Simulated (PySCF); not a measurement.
Gas-phase reaction: 2 Sn(OH)2 + C5H6 (cyclopentadiene) → Sn2O2 + 4 CH2 + HCOOH

Energies from PySCF, thermal terms from the rigid-rotor harmonic-oscillator model, ideal gas at 1 bar. † marks an energy on the PBE0/def2-TZVP geometry and frequencies. MP2 and CCSD(T) freeze the core. Open shells (unrestricted): CH2 (multiplicity 3); the rest are closed-shell singlets. Sn: scalar-relativistic def2 core potential, no spin-orbit coupling. Sn(OH)2, Sn2O2: computed as isolated molecules; such fragments, hydroxides, amides, oligomers or adducts are transient or little studied in the gas. MP2 isn't extrapolated to the basis-set limit. CCSD(T) isn't extrapolated to the basis-set limit.

```tsv
level	ΔH°(298 K), kJ
CCSD(T)/def2-SVP†	1432
HF/def2-TZVP†	989
MP2/def2-TZVPP†	?
PBE/def2-TZVP†	1559
PBE0/def2-QZVP†	?
PBE0/def2-SVP†	?
r2SCAN/def2-TZVP†	?
ωB97M-V/def2-TZVP†	1568
```

**Question.** Some entries are withheld; supply them.

**Answer.** 
- MP2/def2-TZVPP†, ΔH°(298 K), kJ: 1562
- PBE0/def2-QZVP†, ΔH°(298 K), kJ: 1537
- PBE0/def2-SVP†, ΔH°(298 K), kJ: 1506
- r2SCAN/def2-TZVP†, ΔH°(298 K), kJ: 1452
